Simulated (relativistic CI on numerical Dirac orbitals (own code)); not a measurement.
## Ra31+: computed level list

Method of calculation: Dirac-Coulomb-Breit CI, KLI orbitals optimised for each configuration, QED by a radiative potential, unscaled Slater integrals (own radial code, finite nucleus).

Configuration list (outside the closed core [Ar] 3d10): 4s2.4p6.4d10.4f11, 4s2.4p6.4d10.4f10.5s, 4s2.4p6.4d9.4f12, 4s2.4p6.4d10.4f9.5s2, 4s2.4p6.4d10.4f10.5p, 4s2.4p6.4d8.4f13, 4s2.4p6.4d10.4f9.5s.5p, 4s2.4p5.4d10.4f12, 4s2.4p6.4d10.4f10.5d, 4s2.4p6.4d10.4f9.5p2, 4s2.4p6.4d9.4f10.5s2, 4s2.4p6.4d9.4f11.5s, 4s.4p6.4d10.4f12, 4s2.4p6.4d10.4f10.6s, 4s2.4p4.4d10.4f13, 4s2.4p5.4d9.4f13, 4p6.4d10.4f13, 4s.4p6.4d9.4f13, 4s.4p6.4d10.4f11.5s, 4s.4p5.4d10.4f13. Levels of other configurations are missing.

The lowest level is 4s2.4p6.4d10.4f11 4I°_15/2, with 87 % of that term; Hund's rules for 4s2.4p6.4d10.4f11 give 4I° with J = 15/2, in agreement.

| No. | Configuration | Term | J | E (eV) | % | jj configuration (%) |
| --- | --- | --- | --- | --- | --- | --- |
| 1 | 4s2.4p6.4d10.4f11 | 4I° | 15/2 | 0.0000 | 87 | 4f7/2^5 (91) |
| 2 | 4s2.4p6.4d10.4f11 | 2G° | 9/2 | 4.0491 | 44 | 4f7/2^5 (98) |
| 3 | 4s2.4p6.4d10.4f11 | 2H° | 11/2 | 5.1994 | 55 | 4f7/2^5 (87) |
| 4 | 4s2.4p6.4d10.4f11 | 2P° | 3/2 | 6.3328 | 37 | 4f7/2^5 (97) |
| 5 | 4s2.4p6.4d10.4f11 | 4I° | 13/2 | 7.8123 | 96 | 4f5/2^5 4f7/2^6 (97) |
| 6 | 4s2.4p6.4d10.4f11 | 2D° | 5/2 | 10.4213 | 54 | 4f7/2^5 (79) |
| 7 | 4s2.4p6.4d10.4f11 | 2H° | 9/2 | 11.3154 | 35 | 4f5/2^5 4f7/2^6 (95) |
| 8 | 4s2.4p6.4d10.4f11 | 4F° | 7/2 | 12.2997 | 63 | 4f7/2^5 (47) |
| 9 | 4s2.4p6.4d10.4f11 | 4G° | 11/2 | 12.4155 | 49 | 4f5/2^5 4f7/2^6 (79) |
| 10 | 4s2.4p6.4d10.4f11 | 2G° | 7/2 | 13.1538 | 42 | 4f5/2^5 4f7/2^6 (66) |
| 11 | 4s2.4p6.4d10.4f11 | 4S° | 3/2 | 13.2996 | 48 | 4f5/2^5 4f7/2^6 (97) |
| 12 | 4s2.4p6.4d10.4f11 | 2K° | 15/2 | 14.1315 | 72 | 4f5/2^5 4f7/2^6 (86) |
| 13 | 4s2.4p6.4d10.4f11 | 4G° | 9/2 | 15.0242 | 65 | 4f5/2^5 4f7/2^6 (93) |
| 14 | 4s2.4p6.4d10.4f11 | 2D° | 5/2 | 16.3437 | 45 | 4f5/2^5 4f7/2^6 (80) |
| 15 | 4s2.4p6.4d10.4f11 | 2P° | 1/2 | 16.7827 | 84 | 4f5/2^5 4f7/2^6 (97) |
| 16 | 4s2.4p6.4d10.4f11 | 2I° | 13/2 | 17.6060 | 51 | 4f5/2^5 4f7/2^6 (92) |
| 17 | 4s2.4p6.4d10.4f11 | 2H° | 11/2 | 17.8622 | 52 | 4f5/2^4 4f7/2^7 (71) |
| 18 | 4s2.4p6.4d10.4f11 | 4D° | 3/2 | 18.5398 | 30 | 4f5/2^5 4f7/2^6 (80) |
| 19 | 4s2.4p6.4d10.4f11 | 4G° | 5/2 | 18.9369 | 44 | 4f5/2^5 4f7/2^6 (91) |
| 20 | 4s2.4p6.4d10.4f11 | 4D° | 7/2 | 19.0653 | 72 | 4f5/2^5 4f7/2^6 (82) |
| 21 | 4s2.4p6.4d10.4f11 | 2I° | 11/2 | 19.1082 | 48 | 4f5/2^5 4f7/2^6 (79) |
| 22 | 4s2.4p6.4d10.4f11 | 2L° | 17/2 | 19.6095 | 100 | 4f5/2^5 4f7/2^6 (100) |
| 23 | 4s2.4p6.4d10.4f11 | 4I° | 9/2 | 19.7486 | 44 | 4f5/2^4 4f7/2^7 (83) |
| 24 | 4s2.4p6.4d10.4f11 | 2G° | 7/2 | 22.7915 | 48 | 4f5/2^4 4f7/2^7 (90) |
| 25 | 4s2.4p6.4d10.4f11 | 2H° | 9/2 | 22.9803 | 77 | 4f5/2^5 4f7/2^6 (82) |
| 26 | 4s2.4p6.4d10.4f11 | 2D° | 5/2 | 23.1220 | 43 | 4f5/2^4 4f7/2^7 (95) |
| 27 | 4s2.4p6.4d10.4f11 | 2P° | 3/2 | 23.7585 | 27 | 4f5/2^4 4f7/2^7 (82) |
| 28 | 4s2.4p6.4d10.4f11 | 2I° | 13/2 | 24.5982 | 49 | 4f5/2^4 4f7/2^7 (89) |
| 29 | 4s2.4p6.4d10.4f11 | 2D° | 3/2 | 26.8397 | 40 | 4f5/2^4 4f7/2^7 (88) |
| 30 | 4s2.4p6.4d10.4f11 | 2L° | 15/2 | 27.3035 | 84 | 4f5/2^4 4f7/2^7 (95) |

Energies count from the lowest computed level; ° marks odd parity. Filled j subshells are mostly left out of the jj labels.

The mean weight of the leading LS term, summed over parents, in these 30 levels is 56 %, and that of the leading jj configuration (from the same eigenvectors) 86 %, so jj coupling describes them better and the LS labels are nominal.

At this charge energies of transitions that change n are usually good to better than 1 %, and those within a shell (Δn = 0) to a few per cent. Terms inside the open d or f shell come out 10 to 20 % too wide with unscaled integrals.

LS names give the leading component of a level, which can be under half, so a name can repeat, a term be missing and a line seem to break the LS rules.

Timing: the calculation behind this took 16 s on one thread (processor not recorded).
